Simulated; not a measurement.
Input (CCSD(T)/aug-cc-pVDZ):

Input:
```yaml
crystal:
  periodic: [false, false, false]
  atoms:
    - {symbol: C, position_ang: [1.58127501, -0.59400284, -0.55015376]}
    - {symbol: C, position_ang: [0.84204229, 0.27288941, 0.17360442]}
    - {symbol: C, position_ang: [-0.57247051, 0.59247619, -0.21688990]}
    - {symbol: O, position_ang: [-1.52558098, -0.31873362, 0.40883161]}
    - {symbol: H, position_ang: [2.55341308, -0.76711291, -0.03601969]}
    - {symbol: H, position_ang: [1.14172926, 0.73889377, 1.13210057]}
    - {symbol: H, position_ang: [-0.66889557, 0.50859802, -1.30628459]}
    - {symbol: H, position_ang: [-0.89138258, 1.59414008, 0.09864707]}
    - {symbol: H, position_ang: [-1.03529703, -1.15282642, 0.40153930]}
basis:
  gaussian:
    orbitals: aug-cc-pVDZ
total_charge: -1
magnetization: {spin_polarized: false}
correlation: {method: ccsd_t, electrons: outside_noble_gas}
output: {forces: true}
```

End of the output:

```
cycle  14  -18.46642311 eV  change   -2.1e-6 eV  update   7.2e-6
cycle  15  -18.46642995 eV  change   -6.8e-6 eV  update   3.3e-6
perturbative correction -0.73116463 eV, -0.0268698045 hartree
the calculation of the forces begins
Total energy: -5224.64839711 eV, -192.0022871997 hartree
Atom 0 at     1.581275    -0.594003    -0.550154 Å, force     0.558658    -0.915015    -0.931731 eV/Å
Atom 1 at     0.842042     0.272889     0.173604 Å, force    -0.645480     0.722684     0.615947 eV/Å
Atom 2 at    -0.572471     0.592476    -0.216890 Å, force    -0.137971     0.018670    -0.056685 eV/Å
Atom 3 at    -1.525581    -0.318734     0.408832 Å, force    -0.248116    -0.061432     0.183666 eV/Å
Atom 4 at     2.553413    -0.767113    -0.036020 Å, force     0.393594    -0.091755     0.142843 eV/Å
Atom 5 at     1.141729     0.738894     1.132101 Å, force     0.178155     0.146437     0.357638 eV/Å
Atom 6 at    -0.668896     0.508598    -1.306285 Å, force    -0.034384    -0.035755    -0.433717 eV/Å
Atom 7 at    -0.891383     1.594140     0.098647 Å, force    -0.124051     0.398986     0.130554 eV/Å
Atom 8 at    -1.035297    -1.152826     0.401539 Å, force     0.059593    -0.182820    -0.008514 eV/Å
Dipole moment:    -0.634983     0.433861     0.522388 e Å
```
